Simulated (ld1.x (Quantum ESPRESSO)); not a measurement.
# thulium: PAW pseudisation with PBE, fully relativistic reference atom.

Input for ld1.x (Quantum ESPRESSO) 7.5:

```
&input
   title='Tm', zed=69., rel=2, dft='PBE', iswitch=3,
   config='[Xe] 4f13 5d0 6s2 6p0', rel_dist='average',
   nld=7, rlderiv=2.45, eminld=-6.0, emaxld=5.0, deld=0.02
 /
 &inputp
   pseudotype=3, lpaw=.true., tm=.true., lloc=-1, rcloc=1.95,
   nlcc=.false.,
   which_augfun='BG', rmatch_augfun=0.90,
   file_pseudopw='Tm.UPF', file_wfcaegen='ae.wfc', file_wfcncgen='nc.wfc', file_beta='beta', file_chi='chi', file_wfcusgen='us.wfc'
 /
8
5S  1  0   2.00   0.00  1.70  2.10  0.0
6S  2  0   2.00   0.00  1.70  2.10  0.0
5P  2  1   6.00   0.00  1.95  2.15  0.0
6P  3  1   0.00   0.00  1.95  2.15  0.0
5D  3  2   0.00   0.00  1.85  2.25  0.0
5D  3  2   0.00   1.80  1.85  2.25  0.0
4F  4  3  13.00   0.00  1.20  1.25  0.0
4F  4  3   0.00   0.85  1.20  1.25  0.0
 &test
   configts(1)='4f13 5s2 5p6 5d0 6s2 6p0'
 /
```

Command:

```bash
ld1.x < Tm.in > Tm.out
```

Output (shortened: banner, matrices, multipoles, cross overlaps and the repeated all-electron block are left out):

```
Program LD1 v.7.5
 state nlj           4           3   2.5000000000000000       not converged
 state nlj           4           3   3.5000000000000000       not converged
 state nlj           4           3   2.5000000000000000       not converged
 state nlj           4           3   3.5000000000000000       not converged
 state nlj           5           2   1.5000000000000000       not converged
 state nlj           5           2   2.5000000000000000       not converged
 classical turning point too close to mesh           5           2           2
 classical turning point too close to mesh           5           2          -3
 classical turning point too close to mesh           6           1           1
 classical turning point too close to mesh           6           1          -2
 classical turning point too close to mesh           4           3           3
 classical turning point too close to mesh           4           3          -4
 classical turning point too close to mesh           5           2           2
 classical turning point too close to mesh           5           2          -3
     --------------------------- All-electron run ----------------------------

     Tm
     dirac relativistic calculation

     atomic number is 69.00
     dft =PBE   lsd =0 sic =0 latt =0  beta=0.20 tr2=1.0E-14
     Exchange-correlation= PBE
                           (   1   4   3   4   0   0   0)
     mesh =1269 r(mesh) = 101.07810 a.u. xmin = -7.00 dx = 0.01250
     1 Ry =  13.60569312 eV, c = 137.03599908

     n l j   nl                  e(Ry)          e(Ha)          e(eV)
     Spin orbit split results
     1 0 0.5 1S 1( 2.00)     -4352.5425     -2176.2712    -59219.3574
     2 0 0.5 2S 1( 2.00)      -733.8969      -366.9484     -9985.1758
     2 1 0.5 2P 1( 2.00)      -699.4461      -349.7230     -9516.4485
     2 1 1.5 2P 1( 4.00)      -627.3981      -313.6990     -8536.1859
     3 0 0.5 3S 1( 2.00)      -164.9340       -82.4670     -2244.0412
     3 1 0.5 3P 1( 2.00)      -149.7908       -74.8954     -2038.0077
     3 1 1.5 3P 1( 4.00)      -134.5769       -67.2884     -1831.0116
     4 0 0.5 4S 1( 2.00)       -32.4905       -16.2452      -442.0552
     4 1 0.5 4P 1( 2.00)       -26.4030       -13.2015      -359.2310
     4 1 1.5 4P 1( 4.00)       -22.9695       -11.4847      -312.5154
     3 2 1.5 3D 1( 4.00)      -108.7745       -54.3872     -1479.9523
     3 2 2.5 3D 1( 6.00)      -105.4500       -52.7250     -1434.7200
     5 0 0.5 5S 1( 2.00)        -3.9158        -1.9579       -53.2769
     5 1 0.5 5P 1( 2.00)        -2.2773        -1.1386       -30.9836
     5 1 1.5 5P 1( 4.00)        -1.8580        -0.9290       -25.2795
     4 2 1.5 4D 1( 4.00)       -12.9634        -6.4817      -176.3754
     4 2 2.5 4D 1( 6.00)       -12.3388        -6.1694      -167.8779
     4 3 2.5 4F 1( 5.57)        -0.2768        -0.1384        -3.7659
     4 3 3.5 4F 1( 7.43)        -0.1889        -0.0945        -2.5703
     5 2 1.5 5D 1( 0.00)        -0.0668        -0.0334        -0.9094
     5 2 2.5 5D 1( 0.00)        -0.0534        -0.0267        -0.7266
     6 0 0.5 6S 1( 2.00)        -0.2850        -0.1425        -3.8778
     6 1 0.5 6P 1( 0.00)        -0.0951        -0.0476        -1.2942
     6 1 1.5 6P 1( 0.00)        -0.0775        -0.0388        -1.0550
     Averaged results
     1 0     1S 1( 2.00)     -4352.5425     -2176.2712    -59219.3574
     2 0     2S 1( 2.00)      -733.8969      -366.9484     -9985.1758
     2 1     2P 1( 6.00)      -651.4141      -325.7070     -8862.9401
     3 0     3S 1( 2.00)      -164.9340       -82.4670     -2244.0412
     3 1     3P 1( 6.00)      -139.6482       -69.8241     -1900.0103
     4 0     4S 1( 2.00)       -32.4905       -16.2452      -442.0552
     4 1     4P 1( 6.00)       -24.1140       -12.0570      -328.0873
     3 2     3D 1(10.00)      -106.7798       -53.3899     -1452.8129
     5 0     5S 1( 2.00)        -3.9158        -1.9579       -53.2769
     5 1     5P 1( 6.00)        -1.9978        -0.9989       -27.1809
     4 2     4D 1(10.00)       -12.5886        -6.2943      -171.2769
     4 3     4F 1(13.00)        -0.2266        -0.1133        -3.0827
     5 2     5D 1( 0.00)        -0.0588        -0.0294        -0.7997
     6 0     6S 1( 2.00)        -0.2850        -0.1425        -3.8778
     6 1     6P 1( 0.00)        -0.0834        -0.0417        -1.1348

     final scf error:  7.9E-15 reached in  36 iterations

     Etot =  -27164.336930 Ry,  -13582.168465 Ha, -369589.632160 eV

     Ekin =   30085.673249 Ry,   15042.836624 Ha,  409336.437624 eV
     Encl =  -67341.324069 Ry,  -33670.662034 Ha, -916225.389775 eV
     Eh   =   10665.108114 Ry,    5332.554057 Ha,  145106.188120 eV
     Exc  =    -573.794224 Ry,    -286.897112 Ha,   -7806.868130 eV

     normalization and overlap integrals

     s(1S/1S) =  1.000000  <r> =   0.0200  <r2> =    0.0005  r(max) =   0.0126
     s(2S/2S) =  1.000000  <r> =   0.0843  <r2> =    0.0085  r(max) =   0.0718
     s(2P/2P) =  1.000000  <r> =   0.0701  <r2> =    0.0061  r(max) =   0.0545
     s(2P/2P) =  1.000000  <r> =   0.0775  <r2> =    0.0073  r(max) =   0.0603
     s(3S/3S) =  1.000000  <r> =   0.2205  <r2> =    0.0557  r(max) =   0.2026
     s(3P/3P) =  1.000000  <r> =   0.2103  <r2> =    0.0515  r(max) =   0.1903
     s(3P/3P) =  1.000000  <r> =   0.2241  <r2> =    0.0583  r(max) =   0.2051
     s(4S/4S) =  1.000000  <r> =   0.4977  <r2> =    0.2800  r(max) =   0.4623
     s(4P/4P) =  1.000000  <r> =   0.5062  <r2> =    0.2919  r(max) =   0.4681
     s(4P/4P) =  1.000000  <r> =   0.5381  <r2> =    0.3297  r(max) =   0.4921
     s(3D/3D) =  1.000000  <r> =   0.1973  <r2> =    0.0458  r(max) =   0.1618
     s(3D/3D) =  1.000000  <r> =   0.2016  <r2> =    0.0476  r(max) =   0.1638
     s(5S/5S) =  1.000000  <r> =   1.2312  <r2> =    1.7100  r(max) =   1.0952
     s(5P/5P) =  1.000000  <r> =   1.3936  <r2> =    2.2172  r(max) =   1.1953
     s(5P/5P) =  1.000000  <r> =   1.5106  <r2> =    2.6107  r(max) =   1.2884
     s(4D/4D) =  1.000000  <r> =   0.5651  <r2> =    0.3711  r(max) =   0.4983
     s(4D/4D) =  1.000000  <r> =   0.5765  <r2> =    0.3861  r(max) =   0.5045
     s(4F/4F) =  1.000000  <r> =   0.7984  <r2> =    0.8918  r(max) =   0.4921
     s(4F/4F) =  1.000000  <r> =   0.8236  <r2> =    0.9700  r(max) =   0.4983
     s(5D/5D) =  1.000000  <r> =   3.6194  <r2> =   17.4056  r(max) =   2.0460
     s(5D/5D) =  1.000000  <r> =   3.8990  <r2> =   20.2799  r(max) =   2.1780
     s(6S/6S) =  1.000000  <r> =   3.9717  <r2> =   18.0384  r(max) =   3.3314
     s(6P/6P) =  1.000000  <r> =   5.5522  <r2> =   35.8428  r(max) =   4.4411
     s(6P/6P) =  1.000000  <r> =   6.0135  <r2> =   42.0256  r(max) =   4.7870

     ------------------------ End of All-electron run ------------------------

     --------------------- Generating PAW atomic setup --------------------

      Generating local potential from pseudized AE potential:
      Matching radius rcloc =   1.9500

      Local pseudo, rcloc= 1.946 Estimated cut-off energy=     6.62 Ry

      Computing core charge for PAW:

       r > 0.64 : true rho core
       r < 0.64 : rho core = a sin(br)/r    a=  80.23  b=   3.96

      Integrated core pseudo-charge :  18.81

     Fully relativistic calculation: |psi|^2

     Wfc 5S LC norm =  0.99968848 SC norm =  0.00031135 missing  0.00000016
     Speed at rcutus      0.509 a.u.,  v/c =  0.003714,  (v/c)^2 = -0.00001379

     Wfc 6S LC norm =  0.99997232 SC norm =  0.00002567 missing  0.00000201
     Speed at rcutus      0.415 a.u.,  v/c =  0.003031,  (v/c)^2 =  0.00000918

     Wfc 5P LC norm =  0.99975821 SC norm =  0.00024160 missing  0.00000019
     Speed at rcutus      0.353 a.u.,  v/c =  0.002578,  (v/c)^2 = -0.00000664

     Wfc 5P LC norm =  0.99979341 SC norm =  0.00020547 missing  0.00000111
     Speed at rcutus      0.232 a.u.,  v/c =  0.001695,  (v/c)^2 = -0.00000287

     Wfc 6P LC norm =  0.99998677 SC norm =  0.00001214 missing  0.00000109
     Speed at rcutus      0.178 a.u.,  v/c =  0.001299,  (v/c)^2 =  0.00000169

     Wfc 6P LC norm =  0.99998856 SC norm =  0.00000929 missing  0.00000215
     Speed at rcutus      0.102 a.u.,  v/c =  0.000741,  (v/c)^2 =  0.00000055

     Wfc 5D LC norm =  0.99995656 SC norm =  0.00004271 missing  0.00000073
     Speed at rcutus      0.608 a.u.,  v/c =  0.004440,  (v/c)^2 =  0.00001972

     Wfc 5D LC norm =  0.99996231 SC norm =  0.00003158 missing  0.00000611
     Speed at rcutus      0.585 a.u.,  v/c =  0.004269,  (v/c)^2 =  0.00001823

     Wfc 4F LC norm =  0.99932754 SC norm =  0.00067246 missing  0.00000000
     Speed at rcutus      1.381 a.u.,  v/c =  0.010077,  (v/c)^2 =  0.00010155

     Wfc 4F LC norm =  0.99934797 SC norm =  0.00065155 missing  0.00000048
     Speed at rcutus      1.414 a.u.,  v/c =  0.010320,  (v/c)^2 =  0.00010651
      Wfc-us  5S rcutus= 2.098  Estimated cut-off energy=    12.67 Ry
      Wfc-us  6S rcutus= 2.098  Estimated cut-off energy=    25.69 Ry
      Wfc-us  5P rcutus= 2.151  Estimated cut-off energy=    18.32 Ry
      Wfc-us  5P rcutus= 2.151  Estimated cut-off energy=    18.04 Ry
      Wfc-us  6P rcutus= 2.151  Estimated cut-off energy=    33.53 Ry
      Wfc-us  6P rcutus= 2.151  Estimated cut-off energy=    31.59 Ry
      Wfc-us  5D rcutus= 2.261  Estimated cut-off energy=    21.80 Ry
      Wfc-us  5D rcutus= 2.261  Estimated cut-off energy=    21.72 Ry
      Wfc-us  5D rcutus= 2.261  Estimated cut-off energy=    31.96 Ry
      Wfc-us  5D rcutus= 2.261  Estimated cut-off energy=    30.91 Ry
      Wfc-us  4F rcutus= 1.241  Estimated cut-off energy=   103.20 Ry
      Wfc-us  4F rcutus= 1.241  Estimated cut-off energy=   103.05 Ry
      Wfc-us  4F rcutus= 1.241  Estimated cut-off energy=   132.73 Ry
      Wfc-us  4F rcutus= 1.241  Estimated cut-off energy=   126.45 Ry

     Required augmentation: BG   radius:    0.900000
     Message from routine us2paw:
     WARNING: using Bloechl style augmentation functions is not a good idea, as analytical overlap are not implemented in pwscf: use BESSEL or GAUSS instead.
     Message from routine us2paw:
     WARNING: using Bloechl style augmentation functions is not a good idea, as analytical overlap are not implemented in pwscf: use BESSEL or GAUSS instead.
     Message from routine us2paw:
     WARNING: using Bloechl style augmentation functions is not a good idea, as analytical overlap are not implemented in pwscf: use BESSEL or GAUSS instead.
     Message from routine us2paw:
     WARNING: using Bloechl style augmentation functions is not a good idea, as analytical overlap are not implemented in pwscf: use BESSEL or GAUSS instead.
     [... 1 repeated lines left out ...]
     WARNING: using Bloechl style augmentation functions is not a good idea, as analytical overlap are not implemented in pwscf: use BESSEL or GAUSS instead.
     [... 1 repeated lines left out ...]
     WARNING: using Bloechl style augmentation functions is not a good idea, as analytical overlap are not implemented in pwscf: use BESSEL or GAUSS instead.
     [... 1 repeated lines left out ...]
     WARNING: using Bloechl style augmentation functions is not a good idea, as analytical overlap are not implemented in pwscf: use BESSEL or GAUSS instead.
     [... 1 repeated lines left out ...]
     WARNING: using Bloechl style augmentation functions is not a good idea, as analytical overlap are not implemented in pwscf: use BESSEL or GAUSS instead.
     [... 1 repeated lines left out ...]
     WARNING: using Bloechl style augmentation functions is not a good idea, as analytical overlap are not implemented in pwscf: use BESSEL or GAUSS instead.
     [... 1 repeated lines left out ...]
     WARNING: using Bloechl style augmentation functions is not a good idea, as analytical overlap are not implemented in pwscf: use BESSEL or GAUSS instead.
     [... 1 repeated lines left out ...]
     WARNING: using Bloechl style augmentation functions is not a good idea, as analytical overlap are not implemented in pwscf: use BESSEL or GAUSS instead.
     [... 1 repeated lines left out ...]
     WARNING: using Bloechl style augmentation functions is not a good idea, as analytical overlap are not implemented in pwscf: use BESSEL or GAUSS instead.
     [... 1 repeated lines left out ...]
     WARNING: using Bloechl style augmentation functions is not a good idea, as analytical overlap are not implemented in pwscf: use BESSEL or GAUSS instead.
     [... 1 repeated lines left out ...]
     WARNING: using Bloechl style augmentation functions is not a good idea, as analytical overlap are not implemented in pwscf: use BESSEL or GAUSS instead.
     [... 1 repeated lines left out ...]
     WARNING: using Bloechl style augmentation functions is not a good idea, as analytical overlap are not implemented in pwscf: use BESSEL or GAUSS instead.
     [... 1 repeated lines left out ...]
     WARNING: using Bloechl style augmentation functions is not a good idea, as analytical overlap are not implemented in pwscf: use BESSEL or GAUSS instead.
     [... 1 repeated lines left out ...]
     WARNING: using Bloechl style augmentation functions is not a good idea, as analytical overlap are not implemented in pwscf: use BESSEL or GAUSS instead.
     [... 1 repeated lines left out ...]
     WARNING: using Bloechl style augmentation functions is not a good idea, as analytical overlap are not implemented in pwscf: use BESSEL or GAUSS instead.
     [... 1 repeated lines left out ...]
     WARNING: using Bloechl style augmentation functions is not a good idea, as analytical overlap are not implemented in pwscf: use BESSEL or GAUSS instead.
     [... 1 repeated lines left out ...]
     WARNING: using Bloechl style augmentation functions is not a good idea, as analytical overlap are not implemented in pwscf: use BESSEL or GAUSS instead.
     [... 1 repeated lines left out ...]
     WARNING: using Bloechl style augmentation functions is not a good idea, as analytical overlap are not implemented in pwscf: use BESSEL or GAUSS instead.
     [... 1 repeated lines left out ...]
     WARNING: using Bloechl style augmentation functions is not a good idea, as analytical overlap are not implemented in pwscf: use BESSEL or GAUSS instead.
     [... 1 repeated lines left out ...]
     WARNING: using Bloechl style augmentation functions is not a good idea, as analytical overlap are not implemented in pwscf: use BESSEL or GAUSS instead.
     [... 1 repeated lines left out ...]
     WARNING: using Bloechl style augmentation functions is not a good idea, as analytical overlap are not implemented in pwscf: use BESSEL or GAUSS instead.
     [... 1 repeated lines left out ...]
     WARNING: using Bloechl style augmentation functions is not a good idea, as analytical overlap are not implemented in pwscf: use BESSEL or GAUSS instead.
     [... 1 repeated lines left out ...]
     WARNING: using Bloechl style augmentation functions is not a good idea, as analytical overlap are not implemented in pwscf: use BESSEL or GAUSS instead.
     [... 1 repeated lines left out ...]
     WARNING: using Bloechl style augmentation functions is not a good idea, as analytical overlap are not implemented in pwscf: use BESSEL or GAUSS instead.
     [... 1 repeated lines left out ...]
     WARNING: using Bloechl style augmentation functions is not a good idea, as analytical overlap are not implemented in pwscf: use BESSEL or GAUSS instead.
     [... 1 repeated lines left out ...]
     WARNING: using Bloechl style augmentation functions is not a good idea, as analytical overlap are not implemented in pwscf: use BESSEL or GAUSS instead.
     [... 1 repeated lines left out ...]
     WARNING: using Bloechl style augmentation functions is not a good idea, as analytical overlap are not implemented in pwscf: use BESSEL or GAUSS instead.
     Gaussians generated with zeta:    41.710069

     Estimated PAW energy = -950.133498 Ryd

     ------------------- End of pseudopotential generation -------------------

 state nlj           4           3   2.5000000000000000       not converged
 state nlj           4           3   3.5000000000000000       not converged
 state nlj           4           3   2.5000000000000000       not converged
 state nlj           4           3   3.5000000000000000       not converged
 state nlj           5           2   1.5000000000000000       not converged
 state nlj           5           2   2.5000000000000000       not converged
 classical turning point too close to mesh           5           2           2
 classical turning point too close to mesh           5           2          -3
 classical turning point too close to mesh           6           1           1
 classical turning point too close to mesh           6           1          -2
 classical turning point too close to mesh           4           3           3
 classical turning point too close to mesh           4           3          -4
 classical turning point too close to mesh           5           2           2
 classical turning point too close to mesh           5           2          -3
     Computing logarithmic derivative in   2.45264
     Computing logarithmic derivative in   2.45264
     Computing the partial wave expansion
     R is outside the sphere for l=    0 j= 0.50
     R is outside the sphere for l=    0 j= 0.50
     R is outside the sphere for l=    1 j= 0.50
     R is outside the sphere for l=    1 j= 0.50
     R is outside the sphere for l=    1 j= 1.50
     R is outside the sphere for l=    1 j= 1.50
     R is outside the sphere for l=    2 j= 1.50
     R is outside the sphere for l=    2 j= 1.50
     R is outside the sphere for l=    2 j= 2.50
     R is outside the sphere for l=    2 j= 2.50
     R is outside the sphere for l=    3 j= 2.50
     R is outside the sphere for l=    3 j= 2.50
     R is outside the sphere for l=    3 j= 3.50
     R is outside the sphere for l=    3 j= 3.50

     ---------------------- Testing the pseudopotential ----------------------

     Tm
     dirac relativistic calculation

     atomic number is 69.00   valence charge is 23.00
     dft = SLA  PW   PBX  PBC   lsd =0 sic =0 latt =0  beta=0.20 tr2=1.0E-14
     mesh =1269 r(mesh) = 101.07810 xmin = -7.00 dx = 0.01250

     n l  j  nl             e AE (Ry)       e PS (Ry)    De AE-PS (Ry)
     4 3 2.5 4F   1( 5.57)       -0.27679       -0.27678       -0.00000
     4 3 3.5 4F   1( 7.43)       -0.18891       -0.18891       -0.00000
     1 0 0.5 5S   1( 2.00)       -3.91578       -3.91578        0.00000
     2 1 0.5 5P   1( 2.00)       -2.27726       -2.27726        0.00000
     2 1 1.5 5P   1( 4.00)       -1.85801       -1.85801        0.00000
     3 2 1.5 5D   1( 0.00)       -0.06684       -0.06684       -0.00000
     3 2 2.5 5D   1( 0.00)       -0.05340       -0.05341        0.00000
     2 0 0.5 6S   1( 2.00)       -0.28501       -0.28501       -0.00000
     3 1 0.5 6P   1( 0.00)       -0.09513       -0.09512       -0.00000
     3 1 1.5 6P   1( 0.00)       -0.07754       -0.07754        0.00000

     eps = 8.5E-16  iter = 10

     Etot =  -27164.336930 Ry,  -13582.168465 Ha, -369589.632160 eV
     Etotps =  -950.133491 Ry,    -475.066745 Ha,  -12927.224700 eV

     Ekin =     806.037205 Ry,     403.018603 Ha,   10966.694862 eV
     Encl =   -1606.603089 Ry,    -803.301545 Ha,  -21858.948600 eV
     Ehrt =     424.226655 Ry,     212.113327 Ha,    5771.897681 eV
     Ecxc =    -573.794262 Ry,    -286.897131 Ha,   -7806.868644 eV

     ---------------------- End of pseudopotential test ----------------------
```

Generation and configuration tests took about 6.2 s on one core of a shared server CPU.
